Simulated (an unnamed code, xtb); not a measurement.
# Two isomers of C6H9ClS

Structure I is `C[C@@H]1CCC(=S)[C@H]1Cl`, a singlet and structure II is `C[C@@H]1C[C@@H](Cl)CC1=S`, a singlet. Both are isolated molecules in the gas phase, relaxed with B3LYP-D3(BJ)/def2-SVP; each stands in its lowest conformer found.

I (Å):

```xyz
17

C     2.0451    1.8619   -1.6361
C     0.6367    1.4829   -1.1645
C     0.5884    1.1263    0.3395
C     1.0222   -0.3539    0.4089
C     0.8385   -0.9092   -0.9920
C     0.1904    0.1762   -1.8294
Cl   -1.6211   -0.0387   -1.6577
S     1.3113   -2.3606   -1.5422
H     2.0652    2.0526   -2.7204
H     2.3891    2.7734   -1.1238
H     2.7752    1.0633   -1.4257
H    -0.0618    2.2959   -1.4116
H    -0.4414    1.2360    0.7076
H     1.2300    1.7869    0.9411
H     0.4368   -0.9467    1.1293
H     2.0768   -0.4821    0.7004
H     0.4046    0.0847   -2.8995
```

II (Å):

```xyz
17

C     2.5244    0.1676    0.8757
C     1.3263   -0.7703    0.8042
C     0.7006   -1.1751    2.1514
C    -0.0950   -2.4406    1.8313
C     0.7987   -3.1792    0.8336
C     1.5732   -2.0993    0.1004
Cl   -1.6818   -2.0003    1.0430
S     2.5153   -2.3407   -1.2012
H     3.3337   -0.2783    1.4765
H     2.2422    1.1281    1.3335
H     2.9210    0.3582   -0.1317
H     0.5293   -0.2877    0.2061
H     0.0865   -0.3874    2.6082
H     1.4992   -1.4411    2.8674
H    -0.3647   -3.0354    2.7117
H     1.5301   -3.7927    1.3918
H     0.2643   -3.8565    0.1545
```

Quicker runs give these differences E(II) − E(I): GFN2-xTB −0.065 eV; HF/STO-3G −0.045 eV (at GFN2-xTB geometries); r2SCAN-D4/def2-SVP −0.158 eV (at GFN2-xTB geometries).

Problem. Estimate E(II) − E(I) at the level CCSD(T)/def2-SVP + ΔMP2/def2-TZVPP.

Solution. Calculated at CCSD(T)/def2-SVP + ΔMP2/def2-TZVPP: E(II) − E(I) = −0.113 eV, so structure II lies lower.

How the difference moves with the method:

```
                             level               geometry  E(II) − E(I) (eV)  departure from the last row (eV)  job, with rough time for the two
                          GFN2-xTB               GFN2-xTB              −0.065                            +0.048                      optimisation
                         HF/STO-3G               GFN2-xTB              −0.045                            +0.068               single point, 0.5 s
                r2SCAN-D4/def2-SVP               GFN2-xTB              −0.158                            −0.045                 single point, 5 s
             B3LYP-D3(BJ)/def2-SVP  B3LYP-D3(BJ)/def2-SVP              −0.148                            −0.035                optimisation, 53 s
                       HF/def2-SVP  B3LYP-D3(BJ)/def2-SVP              −0.200                            −0.087           part of the CCSD(T) run
                      MP2/def2-SVP  B3LYP-D3(BJ)/def2-SVP              −0.109                            +0.004           part of the CCSD(T) run
                  CCSD(T)/def2-SVP  B3LYP-D3(BJ)/def2-SVP              −0.123                            −0.010                      single point
CCSD(T)/def2-SVP + ΔMP2/def2-TZVPP  B3LYP-D3(BJ)/def2-SVP              −0.113                                               single point, 2.4 min
```

As drawn, both hold the same kinds of bond in the same numbers.

None of the levels shown reverses the order. The largest departure from CCSD(T)/def2-SVP + ΔMP2/def2-TZVPP is that of HF/def2-SVP, 0.087 eV. The last row adds to CCSD(T) the change of the MP2 difference between the two basis sets, here +0.010 eV.

With thermal terms from frequencies at re-optimised GFN2-xTB minima (ideal gas, soft modes damped towards free rotors, one conformer each, 298.15 K, 1 atm): on the last row, ΔE + ΔZPE = −0.125, ΔH = −0.127, ΔG = −0.125 eV.

The correlated steps freeze 16 core orbitals. Run with the unnamed code, xtb 6.7.1; the last row on 4 threads of Arm Neoverse V2 on a shared host.

Wall time of the runs with 17 atoms in the input: unnamed code (10 runs), 0.24 to 56 s each. They ran on 4 threads of Arm Neoverse V2. The machines were shared, and the unnamed code was a development build.
